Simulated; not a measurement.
Values are calculated unless marked as measured or tabulated.
All-electron atom: the erbium ion Er4+ in [Xe] 4f10. Level of theory: Dirac Kohn-Sham, OLYP, spin-unpolarised, spherical densities, finite nucleus; open shells fill j = l - 1/2 first; Fermi nuclear charge, rms radius 5.2516 fm (a radial shooting solver on a logarithmic mesh with Libxc functionals).

Spin-orbit splittings of the eigenvalues, e(l+1/2) - e(l-1/2), with zeta = 2 splitting/(2l+1) and mean radii in bohr:

[
 {"shell": "2p", "occ.": "6", "splitting (eV)": "916.5", "zeta (eV)": "611.0", "<r> j=l-1/2": "0.07147", "<r> j=l+1/2": "0.07875"},
 {"shell": "3p", "occ.": "6", "splitting (eV)": "192.6", "zeta (eV)": "128.4", "<r> j=l-1/2": "0.2146", "<r> j=l+1/2": "0.2283"},
 {"shell": "3d", "occ.": "10", "splitting (eV)": "42.14", "zeta (eV)": "16.86", "<r> j=l-1/2": "0.2012", "<r> j=l+1/2": "0.2054"},
 {"shell": "4p", "occ.": "6", "splitting (eV)": "43.69", "zeta (eV)": "29.13", "<r> j=l-1/2": "0.5155", "<r> j=l+1/2": "0.5465"},
 {"shell": "4d", "occ.": "10", "splitting (eV)": "8.010", "zeta (eV)": "3.204", "<r> j=l-1/2": "0.5728", "<r> j=l+1/2": "0.5836"},
 {"shell": "4f", "occ.": "10", "splitting (eV)": "1.240", "zeta (eV)": "0.3542", "<r> j=l-1/2": "0.7201", "<r> j=l+1/2": "0.7298"},
 {"shell": "5p", "occ.": "6", "splitting (eV)": "6.488", "zeta (eV)": "4.325", "<r> j=l-1/2": "1.320", "<r> j=l+1/2": "1.404"}
]

Timing: the run behind this needed 0.11 s of wall time on one thread (processor not recorded).
